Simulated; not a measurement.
Reaction (hydrogenolysis of a B–Si bond): `BB[SiH2]C` + H₂ → `BB` + `C[SiH3]`

Isolated molecules relaxed with PBE0-D4/def2-TZVP; ΔE leaves out vibrations. CBS: MP2 limit from def2 TZ/QZ plus the TZ coupled-cluster correction, frozen cores. This one scheme is used for every species. Functionals use def2-TZVPP. B3LYP here is the variant with VWN-RPA as its local correlation; programs differ in this. HSE06 is defined as in plane-wave codes. One conformer a species, not always the lowest.

```tsv
level	ΔE (kcal/mol)	difference from CCSD(T)/CBS
LDA (SPW92)	-1.9	4.1
PBE-D4	-2.1	3.9
revPBE-D4	-1.7	4.3
BLYP-D4	-4.4	1.6
r2SCAN-D4	-3.9	2.1
B97M-V	-5.0	1.0
PBE0-D4	-4.2	1.8
B3LYP-D4	-6.1	-0.1
r2SCANh-D4	-4.5	1.5
r2SCAN0-D4	-5.4	0.6
HSE06-D4	-4.2	1.8
BHLYP-D4	-8.5	-2.5
ωB97X-V	-7.0	-1.0
ωB97M-V	-6.8	-0.8
PBE-QIDH	-6.4	-0.4
PBE	-3.4	2.6
revPBE	-4.2	1.8
BLYP	-7.1	-1.1
r2SCAN	-4.3	1.7
PBE0	-5.5	0.5
r2SCAN0	-5.9	0.1
HSE06	-5.4	0.6
BHLYP	-10.5	-4.5
CAM-B3LYP	-9.2	-3.2
LC-ωPBE	-7.1	-1.1
RPA@PBE/def2-TZVPP	-7.2	-1.2
HF/def2-SVP	-15.8	-9.8
CCSD/def2-SVP	-9.5	-3.5
CCSD(T)/def2-SVP	-8.3	-2.3
HF/def2-TZVPP	-14.9	-8.9
MP2/def2-TZVPP	-6.6	-0.6
SCS-MP2/def2-TZVPP	-8.5	-2.5
CCSD/def2-TZVPP	-8.1	-2.1
CCSD(T)/def2-TZVPP	-6.6	-0.6
HF/def2-QZVPP	-15.0	-9.0
MP2/def2-QZVPP	-6.2	-0.2
SCS-MP2/def2-QZVPP	-8.2	-2.2
HF/CBS(def2)	-15.0	-9.0
MP2/CBS(def2)	-5.9	0.1
CCSD/CBS(def2)	-7.5	-1.5
CCSD(T)/CBS	-6.0	0
```

Largest T1 diagnostic among the species: 0.013.

From PBE to PBE0 (25 % exact exchange), in def2-TZVPP and without D4, ΔE moves by −2.0 kcal/mol. The D4 term adds +2.2 kcal/mol with B3LYP and +1.2 kcal/mol with PBE0; it sums over pairs of atoms, weighted by their polarisabilities, and B3LYP, whose exchange is more repulsive, gets the larger term.

CCSD(T)/CBS has its own doubt, a few kJ/mol and more with outer-core shells, so smaller differences from it don't rank the levels.

Wall-clock times of runs on species here (2 to 12 atoms): CCSD(T)/def2-QZVPP single point, 0.15 s on 2 threads; BHLYP-D4/def2-TZVPP single point (4 runs), 0.1 to 4.4 s each on 2 to 4 threads; LC-wPBE/def2-TZVPP single point (3 runs), 0.75 to 4.1 s each on 2 to 4 threads; r2SCAN-D4/def2-TZVPP single point (4 runs), 0.2 to 7 s each on 2 to 4 threads; PBE0-D4/def2-TZVP relaxation (4 runs), 0.15 s to 1.8 min each on 2 to 4 threads; MP2/def2-QZVPP single point (2 runs), 3.2 to 37 s each on 2 threads. They ran on Arm Neoverse V1 or Arm Neoverse V2 (where recorded). Some hosts were shared, and the program was a development build.
